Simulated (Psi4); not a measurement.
Cl3SW, charge +1, singlet, at a GFN2-xTB geometry (such geometries of metal compounds can be far from the true shape) (the multiplicity is a formal guess) (core potentials on W), with bond 4-1 at 1.5 times its length.

Here is a job for Psi4.
```
memory 2 GB

molecule mol {
1 1
  W    -0.006700    0.003267    0.004499
  S     1.652517   -0.805694   -1.109677
  Cl    0.742418    0.716268    1.864804
  Cl   -1.269998    2.381776   -1.710117
  Cl   -1.419663   -1.561128    0.298591
}

set basis def2-svp
set reference rhf
set stability_analysis check
set scf_type pk

energy('scf')
print_variables()
```

Task: What does this run give for the number of basis functions, nuclear repulsion energy, total energy?

Result: 
The number of basis functions is 104. The nuclear repulsion energy is 441.5269 Eh and the total energy comes out as -1841.562991 Ha.
